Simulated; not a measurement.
Reaction: H2S2 (SMILES SS) + H+ → H3S2+ (SMILES S[SH2+])
Each species at its own B3LYP-D3(BJ)/def2-TZVP minimum.

Quantity: proton affinity (enthalpy at 298 K, B3LYP-D3(BJ) rigid-rotor harmonic-oscillator terms), positive where energy is released, in kcal/mol. UHF or UKS for unpaired electrons; spin-orbit terms are left out. CBS(X,Y): correlation extrapolated as X^-3, Hartree-Fock from the larger set (Q,5: extrapolated as (X+1)exp(-9√X)). A bracket is a step between two methods taken in the basis named. Functionals run without relativity, which enters their misses. Double hybrids freeze cores in their MP2 part. 'core' is core correlation in cc-pwCVTZ (1s frozen past Ne), 'X2C' scalar relativity in cc-pVTZ-DK, both at CCSD(T).

CCSD(T)/CBS(cc-pV(Q+d)Z,cc-pV(5+d)Z) + [CCSDT(Q) - CCSD(T)]/cc-pV(T+d)Z + core + X2C gives 173.7 kcal/mol.

### Question
What does PBE/def2-TZVPD give here, and how do the other levels compare?

### Answer
PBE gives 174.6 kcal/mol, 0.9 kcal/mol above it. Differences of the others: r2SCAN/def2-TZVPD 1.2; B3LYP/def2-TZVPD 1.1; PBE0/def2-TZVPD 1.0; wB97M-V/def2-TZVPD -2.1; B2PLYP/def2-TZVPD -0.1; CCSD(T)/CBS(cc-pV(Q+d)Z,cc-pV(5+d)Z) + core + X2C 0.0 kcal/mol. Nearer than PBE: B2PLYP/def2-TZVPD, CCSD(T)/CBS(cc-pV(Q+d)Z,cc-pV(5+d)Z) + core + X2C.
